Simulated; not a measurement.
The numbers below are computed, except where a source is named.
Species: Am8+. Configuration: [Hg] 5f3 6p4 (the NIST ground configuration). Level of theory: Dirac Kohn-Sham, PBE, spin-unpolarised, spherical densities, point nucleus; open shells are shared between the two j in proportion to 2j + 1 (a radial shooting solver on a logarithmic mesh with Libxc functionals).

Normalised radial functions P(r) = r R(r) (large component), r in bohr:

| r | 6s1/2 | 5f7/2 |
|---|---|---|
| 0.002603 | 0.1334 | 0.0000 |
| 0.003472 | 0.1456 | 0.0000 |
| 0.00463 | 0.1511 | 0.0000 |
| 0.006176 | 0.1448 | 0.0000 |
| 0.008237 | 0.1204 | 0.0001 |
| 0.01099 | 0.0718 | 0.0002 |
| 0.01465 | -0.0034 | 0.0006 |
| 0.01954 | -0.0976 | 0.0018 |
| 0.02607 | -0.1865 | 0.0047 |
| 0.03477 | -0.2248 | 0.0123 |
| 0.04637 | -0.1606 | 0.0300 |
| 0.06234 | 0.0281 | 0.0696 |
| 0.08315 | 0.2454 | 0.1441 |
| 0.1109 | 0.3044 | 0.2652 |
| 0.1479 | 0.0605 | 0.4194 |
| 0.1973 | -0.3276 | 0.5418 |
| 0.2631 | -0.3986 | 0.5175 |
| 0.3509 | 0.0754 | 0.2475 |
| 0.4681 | 0.5926 | -0.2419 |
| 0.6243 | 0.4065 | -0.7580 |
| 0.8327 | -0.4293 | -1.0441 |
| 1.119 | -1.0575 | -0.9773 |
| 1.493 | -0.9287 | -0.6663 |
| 1.991 | -0.4347 | -0.3184 |
| 2.656 | -0.1060 | -0.0973 |
| 3.543 | -0.0116 | -0.0161 |
| 4.725 | -0.0004 | -0.0012 |

6s1/2: eigenvalue -154.26 eV, 5 radial nodes at r = 0.0145, 0.0601, 0.155, 0.339, 0.726 bohr, <r> = 1.28 bohr, 90 % of the charge inside 1.80 bohr. 5f7/2: eigenvalue -109.23 eV, 1 radial node at r = 0.410 bohr, <r> = 1.07 bohr, 90 % of the charge inside 1.62 bohr.

Time and hardware: the calculation behind this needed 0.22 s of wall time on one thread (processor not recorded).
